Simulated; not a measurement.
Reactions of CF$_{3}$NSn (`N#[C][Sn]([F])([F])[F]`).

Gas-phase electronic energies from the program, PBE0-D4/def2-TZVP geometries. CBS: MP2 limit from def2 TZ/QZ plus the TZ coupled-cluster correction, frozen cores. This one scheme is used for every species. def2 core potentials past Kr. For Br, Sn, Ta outer-core shells are correlated without core-valence functions, which leaves a few kJ/mol of doubt a bond. Scalar relativity is left out up to krypton. One conformer a species, not always the lowest.

```
                                                                                                         reaction  CCSD/CBS(def2) (kJ/mol)  CCSD(T)/CBS(def2) (kJ/mol)
                                                 `N#[C][Sn]([F])([F])[F]` + H₂S → `[F][Sn]([F])([F])[SH]` + `C#N`                      -70                         -70
`N#[C][Sn]([F])([F])[F]` + `[CH3][Ta]([NH2])(=[S])[Cl]` → `[CH3][Sn]([F])([F])[C]#N` + `[NH2][Ta]([F])(=[S])[Cl]`                     -153                        -152
      `N#[C][Sn]([F])([F])[F]` + `[CH3][Sn]([F])([F])[Br]` → `[F][Sn]([F])([F])[Br]` + `[CH3][Sn]([F])([F])[C]#N`                       -5                          -5
                `N#[C][Sn]([F])([F])[F]` + `[CH3][SnH2][N]=C=O` → `O=C=[N][Sn]([F])([F])[F]` + `[CH3][SnH2][C]#N`                      -18                         -17
                              `N#[C][Sn]([F])([F])[F]` + `CC(=O)N(C)C` → `C[N](C)[Sn]([F])([F])[F]` + `CC(=O)C#N`                       51                          51
                                                `N#[C][Sn]([F])([F])[F]` + NH₃ → `[NH2][Sn]([F])([F])[F]` + `C#N`                      -17                         -16
                                 `N#[C][Sn]([F])([F])[F]` + `CC(C)(C)S` → `[F][Sn]([F])([F])[SH]` + `CC(C)(C)C#N`                     -111                        -108
                                               `N#[C][Sn]([F])([F])[F]` + `O=CO` → `N#COC=O` + `[F][SnH]([F])[F]`                      115                         115
                                                  `N#[C][Sn]([F])([F])[F]` + H–F → `[F][Sn]([F])([F])[F]` + `C#N`                      -36                         -34
                 `N#[C][Sn]([F])([F])[F]` + `O[SiH](Cl)[SiH2]F` → `[OH][Sn]([F])([F])[F]` + `N#C[SiH](Cl)[SiH2]F`                       42                          40
```

Largest T1 diagnostic: 0.020, for `[NH2][Ta]([F])(=[S])[Cl]`.

Wall times of runs on species here (2 to 15 atoms): PBE0-D4/def2-TZVP relaxation (27 runs), 0.6 s to 1.9 min each on 2 to 4 threads, plus one NVIDIA H100 GPU for 7 of the runs; PBE0-D4/def2-TZVP vibrational analysis (27 runs), 1.2 s to 5.7 min each on 2 to 4 threads, plus one NVIDIA H100 GPU for 7 of the runs. They ran on various AMD EPYC, Arm Neoverse and Intel Xeon processors (where recorded). Some hosts and some GPUs were shared with other jobs. The program was a development build.
